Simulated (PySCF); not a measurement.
Heavy-atom effects in SMILES C[CH2][Sb]([CH3])[CH3], C₄H₁₁Sb

Bonds: Sb1-C2, Sb1-C6, Sb1-C10, C10-C11. C2 carries H3, H4, H5; C6 carries H7, H8, H9; C10 carries H12, H13; C11 carries H14, H15, H16.

[PySCF integrals, density fitting: GIAO shieldings; PBE0/pcSseg-1 (x2c-TZVPall-2c with s functions decontracted on Sb), no solvent, finite nuclei, PBE0-D3(BJ)/def2-SVP geometry]

Equivalent atoms are averaged.

Isotropic shieldings, spin-free X2C:
| atoms | σ (ppm) |
| --- | --- |
| Sb1 | 2546 |
| C2/C6 | 178.7 |
| C10 | 161.3 |
| C11 | 170.9 |
| H3/H4/H5/H7/H8/H9 | 30.75 |
| H12/H13 | 30.21 |
| H14/H15/H16 | 30.03 |

Q: Give the shieldings of the two-component calculation and the changes.

A: 
```csv
atoms,place against the nearest atom past Zn,spin change,"σ, full (ppm)"
Sb1,itself,+848,3394
C2/C6,bonded,+7.9,186.6
C10,bonded,+7.9,169.2
C11,2 bonds away,-0.1,170.8
H3/H4/H5/H7/H8/H9,2 bonds away,-0.29,30.46
H12/H13,2 bonds away,-0.32,29.90
H14/H15/H16,3 bonds away,-0.01,30.03
```

Spin change: spin–orbit X2C less spin-free X2C; at a heavy nucleus it also holds the spin-dependent field terms, which shield all compounds of the element alike (a few ppm at F already). Among H and C the largest spin change is at C2/C6 (bonded): shielded by 7.9 ppm, so its chemical shift falls against a spin-free estimate.

Q: How much does spin–orbit coupling lower the total energy, and what happens to the HOMO–LUMO gap?

A: With screened-nuclear spin–orbit coupling the energy falls by 25.7 eV, nearly all of it in the cores of the heavy atoms; the gap goes from 6.81 to 6.76 eV.

Cost: of two timed runs behind this (inputs of 16 atoms), the shorter needed 55 s of wall time and the longer 2.9 min, on one thread of Arm Neoverse V2. The hosts were shared, so the times are rough.
